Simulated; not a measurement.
System: C4H11ClSi, charge 0, multiplicity 1. 
Geometry from a B3LYP-D3(BJ)/def2-TZVP optimisation:
```xyz
17

C     -2.0460     0.6285    -0.4739
C     -1.3294    -0.6487    -0.0352
C     -2.3347    -1.7047     0.4266
C     -0.2901    -0.3764     1.0660
Si     1.1027     0.7992     0.6489
Cl     1.9803     0.2274    -1.1454
H     -2.7965     0.4098    -1.2354
H     -1.3550     1.3612    -0.8940
H     -2.5560     1.0976     0.3723
H     -0.7955    -1.0493    -0.9025
H     -1.8327    -2.6310     0.7130
H     -2.8996    -1.3487     1.2926
H     -3.0496    -1.9394    -0.3649
H     -0.7907     0.0262     1.9566
H      0.1699    -1.3190     1.3798
H      2.1521     0.7502     1.6894
H      0.6518     2.1959     0.4790
```
Charge 0, spin multiplicity 1.

Quantity: atomisation energy (electronic, to ground-state atoms), in kcal/mol. Cores are frozen in the correlated levels unless marked. UHF or UKS for open shells. No spin-orbit coupling. Non-relativistic. The coupled-cluster limit lacks core correlation, which all-electron functionals hold. Basis-set limits of correlation are two-point, X^-3; Hartree-Fock from the larger set.

| level | program | atomisation energy (kcal/mol) |
|---|---|---|
| PBE-D4/def2-TZVPD | unnamed code + dftd4 | 1543.1 |
| r2SCAN/def2-TZVPD | unnamed code | 1526.4 |
| B3LYP-D4/def2-TZVPD | unnamed code + dftd4 | 1524.2 |
| r2SCANh-D4/def2-TZVPD | unnamed code + dftd4 | 1524.7 |
| CAM-B3LYP-D4/def2-TZVPD | unnamed code + dftd4 | 1530.2 |
| CAM-B3LYP/def2-TZVPD | unnamed code | 1521.9 |
| B2PLYP-D3(BJ)/def2-TZVPD | unnamed code + dftd3 | 1512.0 |
| SCS-MP2/6-31G* | unnamed code | 1390.5 |
| CCSD/6-31G | unnamed code | [?] |
| CCSD/cc-pV(D+d)Z | unnamed code | 1410.7 |
| CCSD(T)/CBS(cc-pV(T+d)Z,cc-pV(Q+d)Z) | unnamed code | [?] |

Problem. What belongs in the gaps?

Solution. 
- CCSD/6-31G, atomisation energy (kcal/mol): 1291.5
- CCSD(T)/CBS(cc-pV(T+d)Z,cc-pV(Q+d)Z), atomisation energy (kcal/mol): 1528.6
